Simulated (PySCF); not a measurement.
Isomers of C5H10Ge. Computed with PBE0-D3(BJ)/def2-SVP geometry optimisation, gas phase in PySCF. Energies are electronic, without zero-point or thermal terms, for one conformer each. No frequencies were run at this level. Point groups hold within 0.08 Å.

**Question.** Rank from lowest to highest electronic energy at this level (kcal/mol).
A. `[CH2:1]=[CH:2][GeH:3]1[CH2:4][CH2:5][CH2:6]1` with C1–C2–Ge3–C4 135°, C2–Ge3–C4–C5 133°, Ge3–C4–C5–C6 -22°, C4–C5–C6–Ge3 22°, C2–Ge3–C6–C5 -133°
B. `[CH3][GeH]1[CH2]C=C[CH2]1`

**Answer.** B (0.0), A (26.7).

As drawn, the higher has a four-membered ring, which the lower lacks.

| SMILES | E (Eh) | E rel (kcal/mol) | dipole (D) | point group | A, B, C (MHz) |
| --- | --- | --- | --- | --- | --- |
| [CH3][GeH]1[CH2]C=C[CH2]1 | -2272.65219 | 0.0 | 0.51 | Cs | 4294, 1998, 1683 |
| C=[CH][GeH]1[CH2]C[CH2]1 | -2272.60966 | 26.7 | 0.49 | Cs | 6705, 1503, 1414 |

**Question.** How do the relative energies change in single points at PBE0/pcSseg-1 (no added dispersion term) on the same geometries?

**Answer.** 
```tsv
SMILES	PBE0-D3(BJ)/def2-SVP (kcal/mol)	PBE0/pcSseg-1 (kcal/mol)	shift
[CH3][GeH]1[CH2]C=C[CH2]1	0.0	0.0	0.0
C=[CH][GeH]1[CH2]C[CH2]1	26.7	26.1	-0.6
```

Each column counts from its own lowest isomer. The order is unchanged; the largest shift is 0.6 kcal/mol.

Wall times with 16 atoms in the input: PBE0/pcSseg-1 NMR shielding (2 runs), 21 to 22 s each; PBE0-D3(BJ)/def2-SVP geometry optimisation (2 runs), 38 s to 1.7 min each. They ran on one thread of Arm Neoverse V1 (where recorded). This isn't a like-for-like benchmark. Some hosts were shared, so the times are rough.
